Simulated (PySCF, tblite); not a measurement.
Isomers of C6H9NO2Si. All values are computed: GFN2-xTB (tblite) harmonic vibrations without scaling, gas phase. The method is semi-empirical: single wavenumbers can be off by several per cent or more. Modes of hydrogen on silicon can be 10 to 20 % off. One conformer each.

Electronic energies: PBE0/pcSseg-1 single points on the GFN2-xTB geometries (PySCF, gas phase).

```tsv
SMILES	electronic energy, lowest = 0 (kJ/mol)
CCO/C=C/[Si@@H](C#N)C=O	154.3
O=C(CO[SiH3])n1cccc1	0.0
C=NC1=CCOC(=O)[SiH2]C1	138.8
[H]/N=C\C(=C\C#C)O[SiH2]OC	163.9
```

Q: How do GFN2-xTB zero-point energies change the relative energies?

A: 
```json
{"SMILES": "O=C(CO[SiH3])n1cccc1", "ZPE (kJ/mol)": "356.9", "of it from modes above 1550 cm⁻¹": "171.8", "electronic (kJ/mol)": "0.0", "with ZPE, lowest = 0 (kJ/mol)": "0.0", "lowest mode (cm⁻¹)": "12", "rings": "1"}
{"SMILES": "C=NC1=CCOC(=O)[SiH2]C1", "ZPE (kJ/mol)": "358.8", "of it from modes above 1550 cm⁻¹": "182.9", "electronic (kJ/mol)": "138.8", "with ZPE, lowest = 0 (kJ/mol)": "140.6", "lowest mode (cm⁻¹)": "45", "rings": "1"}
{"SMILES": "CCO/C=C/[Si@@H](C#N)C=O", "ZPE (kJ/mol)": "356.6", "of it from modes above 1550 cm⁻¹": "189.6", "electronic (kJ/mol)": "154.3", "with ZPE, lowest = 0 (kJ/mol)": "154.0", "lowest mode (cm⁻¹)": "33", "rings": "0"}
{"SMILES": "[H]/N=C\\C(=C\\C#C)O[SiH2]OC", "ZPE (kJ/mol)": "351.9", "of it from modes above 1550 cm⁻¹": "189.9", "electronic (kJ/mol)": "163.9", "with ZPE, lowest = 0 (kJ/mol)": "158.8", "lowest mode (cm⁻¹)": "53", "rings": "0"}
```

The zero-point energies span 6.9 kJ/mol, from `[H]/N=C\C(=C\C#C)O[SiH2]OC` to `C=NC1=CCOC(=O)[SiH2]C1`. The order is unchanged.

Q: And how do the electronic energies of GFN2-xTB itself compare?

A: `O=C(CO[SiH3])n1cccc1` 0.0; `C=NC1=CCOC(=O)[SiH2]C1` 289.8; `CCO/C=C/[Si@@H](C#N)C=O` 464.3; `[H]/N=C\C(=C\C#C)O[SiH2]OC` 175.2 kJ/mol, lowest = 0. Against the energies above, taken from the same isomer `O=C(CO[SiH3])n1cccc1`, the largest difference is 310.0 kJ/mol.

Q: What do entropy and thermal enthalpy add at 298.15 K and 1 bar (rigid rotor, harmonic oscillator, one conformer each)?

A: 
| SMILES | point group | symmetry number | S (J/(mol K)) | H − H(0) (kJ/mol) | ZPE + H − H(0) − TS (kJ/mol) |
| --- | --- | --- | --- | --- | --- |
| C=NC1=CCOC(=O)[SiH2]C1 | C1 | 1 | 423.2 | 30.48 | 263.1 |
| CCO/C=C/[Si@@H](C#N)C=O | C1 | 1 | 490.0 | 36.94 | 247.5 |
| [H]/N=C\C(=C\C#C)O[SiH2]OC | C1 | 1 | 477.6 | 36.46 | 245.9 |

Not tabulated: `O=C(CO[SiH3])n1cccc1` (lowest mode only 12 cm⁻¹).

Wall time of the runs with 19 atoms in the input: PBE0/pcSseg-1 NMR shielding in PySCF (4 runs), 50 s to 2 min each. They ran on one thread of various Arm Neoverse and Intel Xeon processors. Each time covers all that its run computed. The hosts were shared, so the times are rough.
